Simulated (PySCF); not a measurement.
Electron correlation in Es⁸³⁺ (einsteinium, charge +83)

[Ne] 3s2 3p4, high-spin 3P determinant. Calculation: PySCF 2.14, in an even-tempered Gaussian basis (16 s from 30 bohr⁻², ratio 2.5; 13 p from 39 bohr⁻², ratio 2.5; 4 d from 150 bohr⁻², ratio 2.7; 4 f from 230 bohr⁻², ratio 2.7); scalar relativity by spin-free X2C-1e. Frozen: 1s2; 14 electrons correlated; the 18 highest virtual orbitals of each spin left out.

| level | correlation energy (mhartree) |
| --- | --- |
| CCSD | -682.76 |
| (T) | -0.30 |
| CCSD(T) | -683.06 |

Diagnostics: T1 = 0.00012, D1 = 0.0005, largest double amplitude 0.009.

Is a single reference adequate?

Yes, within this model without spin-orbit coupling: T1 lies below 0.03 and no double amplitude reaches 0.07.

At this charge the one-electron X2C treatment keeps the bare 1/r₁₂, with no two-electron picture change or Breit term. The effect here is smaller than on the frozen 1s shell; and a scalar Hamiltonian misses the large spin-orbit splitting of the p shells, which matters for ns² → np² pairs.

Spin-orbit coupling is strong in this species, so the high-spin LS determinant is a model state.
